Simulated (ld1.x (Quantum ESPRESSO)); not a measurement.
## californium, RRKJ: configuration errors across variants

- Element: californium (Cf)
- Generator: ld1.x (Quantum ESPRESSO) 7.5
- Type: norm-conserving RRKJ (Kleinman–Bylander form)
- Functional: PBE
- Relativity: scalar-relativistic
- Frozen core: [Xe] 4f14 5d10
- Valence charge: 20
- Reference configuration: 5f10 6s2 6p6 6d0 7s1 7p0 (charge +1)
- Partial waves: 6p (bound): rc 2.20 bohr; 6d (bound, empty): rc 2.90 bohr; 5f (bound): rc 1.50 bohr; 6s (bound): rc 1.65 bohr
- Local potential: the s channel
- Core correction: none

Occupied shells without a wave of their own: 7s. They enter only through the test configuration that unscreens the potential.

All-electron excitation energies from the reference (eV): (1) 5f10 6s2 6p6 6d0 7s2 7p0 -6.593; (2) 5f10 6s2 6p6 6d0 7s0 7p0 12.329; (3) 5f9 6s2 6p6 6d0 7s0 7p0 37.823; (4) 5f8 6s2 6p6 6d0 7s0 7p0 78.650; (5) 5f10 6s2 6p6 6d0 7s0 7p2 0.208; (6) 5f10 6s2 6p5 6d0 7s2 7p0 22.467; (7) 5f10 6s2 6p6 6d0 7s1.5 7p0 -3.969.

For the base: The 7s level has no wave, so the channel is fitted at the deeper level alone: the likely source of the large errors.

2 further variants failed, have other tests or too few solved ones, and are left out.

Errors AE − PS in meV (a dash: test not solved or not reliable):

| change | (1) | (2) | (3) | (4) | (5) | (6) | (7) | bound ghosts |
| --- | --- | --- | --- | --- | --- | --- | --- | --- |
| base | +195 | -345 | -465 | -486 | -180 | +284 | +114 | none |
| wave 6p (bound): rc 2.20 bohr becomes 6p (bound): rc 1.94 bohr | +195 | -345 | -497 | -641 | -204 | +278 | +114 | none |
| wave 6p (bound): rc 2.20 bohr becomes 6p (bound): rc 2.22 bohr | +195 | -345 | -465 | -486 | -180 | +284 | +114 | none |
| wave 6p (bound): rc 2.20 bohr becomes 6p (bound): rc 2.50 bohr | +195 | -345 | -430 | -323 | -143 | +280 | +114 | none |
| wave 6p (bound): rc 2.20 bohr becomes 6p (bound): rc 2.78 bohr | +195 | -345 | -414 | -255 | -122 | +274 | +114 | none |
| wave 6p (bound): rc 2.20 bohr becomes 6p (bound): rc 3.04 bohr | +194 | -346 | -423 | -283 | -141 | +280 | +114 | none |

Problem. Give the same row for: wave 6p (bound): rc 2.20 bohr becomes 6p (bound): rc 3.26 bohr.

Solution. +193, -350, -450, -374, -209, +301, +113; bound ghosts: none.

Run times: 7 timed runs behind this took 2.6 to 2.7 s of wall time each (median 2.7 s), on one thread (processor not recorded).
